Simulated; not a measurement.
Problem. Neutral darmstadtium is in [Rn] 5f14 6d(3/2: 4, 5/2: 4) 7s2. Method: Dirac Kohn-Sham, relativistic LDA (MacDonald-Vosko exchange, VWN5 correlation), spin-unpolarised, spherical densities, finite nucleus; Fermi nuclear charge, rms radius of each element as measured or else 0.836 A^(1/3) + 0.57 fm; computed with a radial shooting solver on a logarithmic mesh with Libxc functionals. Sub-shells are occupied by j as written (lower j first in brackets). One electron is removed from 6d3/2, 7s1/2, 6d5/2, 6p3/2 in turn, with full relaxation. Which removal costs least, and what does each cost?

Solution. 6d5/2 10.490 eV; 7s1/2 12.473 eV; 6d3/2 13.225 eV; 6p3/2 52.273 eV. The 6d5/2 electron leaves first.

Run times: 5 timed runs behind this took 0.15 to 0.16 s of wall time each (median 0.15 s), on one thread (processor not recorded).
